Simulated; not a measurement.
Species: Hg2+. Configuration: [Xe] 4f14 5d10. All-electron calculation, scalar-relativistic Kohn-Sham, PBE, spin-polarised, spherical densities, point nucleus. Program: a radial shooting solver on a logarithmic mesh with Libxc functionals.

Unscreened Slater integrals over Kohn-Sham orbitals (cm^-1). They are taken over the spin-up orbitals.

| integral | value |
|---|---|
| F0(5d,5d) | 137890 |
| F2(5d,5d) | 71251 |
| F4(5d,5d) | 47123 |
| F0(5d,5p) | 157540 |
| F2(5d,5p) | 77700 |
| G1(5d,5p) | 93440 |
| G3(5d,5p) | 57819 |
| F0(5d,4f) | 179390 |
| F2(5d,4f) | 41299 |
| F4(5d,4f) | 19083 |
| G1(5d,4f) | 12818 |
| G3(5d,4f) | 12331 |
| G5(5d,4f) | 9940.7 |
| F0(5d,5s) | 163970 |
| G2(5d,5s) | 60971 |
| F0(5p,5p) | 189950 |
| F2(5p,5p) | 102330 |
| F0(5p,4f) | 234550 |
| F2(5p,4f) | 72318 |
| G2(5p,4f) | 26557 |
| G4(5p,4f) | 22729 |
| F0(5p,5s) | 202460 |
| G1(5p,5s) | 134760 |
| F0(4f,4f) | 415630 |
| F2(4f,4f) | 207400 |
| F4(4f,4f) | 132290 |
| F6(4f,4f) | 95819 |
| F0(4f,5s) | 263130 |
| G3(4f,5s) | 35018 |
| F0(5s,5s) | 218620 |

Cost: the calculation behind this needed 0.26 s of wall time on one thread (processor not recorded).
